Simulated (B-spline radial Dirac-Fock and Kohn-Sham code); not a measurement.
## Ac: M5-N45N45 lines in intermediate coupling

System: neutral actinium in the configuration [Rn] 5f1 6d1 7s1 (an excited configuration).

The run's input, task.json:

```json
{"items": [{
  "Z": 89,
  "q": 0,
  "cfg": [[1, 0, 2], [2, 0, 2], [2, 1, 6], [3, 0, 2], [3, 1, 6], [3, 2, 10], [4, 0, 2], [4, 1, 6], [4, 2, 10], [4, 3, 14], [5, 0, 2], [5, 1, 6], [5, 2, 10], [5, 3, 1], [6, 0, 2], [6, 1, 6], [6, 2, 1], [7, 0, 1]],
  "A": 227,
  "rrms": 5.6697,
  "do": ["binding", "quiet", "double"]
}]}
```

Launch: `python xray_run.py task.json out`

Model: Dirac-Fock energy differences between relaxed states, corrected for Breit and QED terms. Program: an atomic code on a B-spline grid. The two-hole levels come from diagonalising the Coulomb interaction among the jj configurations; intensities are independent-particle Coulomb rates. Kinetic energies are from the vacuum level. The model has no electron correlation. Open outer shells are spectators and are not coupled to the holes.

```
kinetic energy (eV)  J  leading jj holes (weight)  leading LS term (weight)  intensity (%)
             1814.3  0                N4N4 (0.99)                ¹S0 (0.51)            0.3
             1825.7  2                N4N4 (0.99)                ³F2 (0.60)            0.6
             1856.5  4                N4N5 (0.99)                ¹G4 (0.86)           21.6
             1857.3  1                N4N5 (1.00)                ³P1 (1.00)            6.3
             1859.2  2                N4N5 (0.99)                ³P2 (0.51)            9.8
             1863.7  3                N4N5 (1.00)                ³F3 (1.00)           10.3
             1884.8  0                N5N5 (0.99)                ³P0 (0.51)            5.5
             1894.0  2                N5N5 (1.00)                ¹D2 (0.49)           19.0
             1898.0  4                N5N5 (0.99)                ³F4 (0.86)           26.7
```

The strongest line, by its leading LS label ³F4, lies at 1898.0 eV. The mean weight of the leading component is 0.99 in jj and 0.70 in LS coupling, so jj labels describe these levels better.

Values without a named source are computed, but for edge energies of neutral atoms, which are taken from tables.
